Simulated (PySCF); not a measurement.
Positional isomers: benzothiophene ethynyl+boryl. All species are isolated molecules in the gas phase. One relaxed conformer stands for each flexible species; it need not be the lowest. Strings in code marks are SMILES.

The HOMO from two functionals at the same geometries (PBE0-D3(BJ)/def2-SVP), both in PySCF: PBE-D3(BJ)/def2-TZVP and ωB97X-D3(BJ)/def2-TZVP. 

```
species                    ωB97X-D3(BJ)/def2-TZVP (eV)
-------------------------  ---------------------------
`Bc1c(C#C)ccc2ccsc12`                            -8.54
`c1c2sc(C#C)c(c2ccc1)B`                          -8.65
`c1c(cc2sccc2c1C#C)B`                            -8.54
`c12c(C#C)cc(B)cc2ccs1`                          -8.57
`c1c2sccc2c(B)cc1C#C`                            -8.57
`s1c(cc2c(C#C)cccc21)B`                          -8.53
`C(c1cc2c(sc(c2)B)cc1)#C`                        -8.63
`c1cc2c(s1)cc(C#C)c(c2)B`                        -8.53
`Bc1cc2sccc2cc1C#C`                              -8.61
`Bc1ccc(C#C)c2ccsc12`                            -8.54
```

Question: What does PBE-D3(BJ)/def2-TZVP give for each?

Answer: 
- `Bc1c(C#C)ccc2ccsc12`: -5.66
- `c1c2sc(C#C)c(c2ccc1)B`: -5.83
- `c1c(cc2sccc2c1C#C)B`: -5.71
- `c12c(C#C)cc(B)cc2ccs1`: -5.72
- `c1c2sccc2c(B)cc1C#C`: -5.73
- `s1c(cc2c(C#C)cccc21)B`: -5.71
- `C(c1cc2c(sc(c2)B)cc1)#C`: -5.76
- `c1cc2c(s1)cc(C#C)c(c2)B`: -5.66
- `Bc1cc2sccc2cc1C#C`: -5.71
- `Bc1ccc(C#C)c2ccsc12`: -5.71
Over these rows, drawn at random from the members with no instability flagged (it was tested for open shells, ions and some series alone), PBE minus ωB97X-D3(BJ): mean +2.85 eV, from +2.82 eV to +2.90 eV.
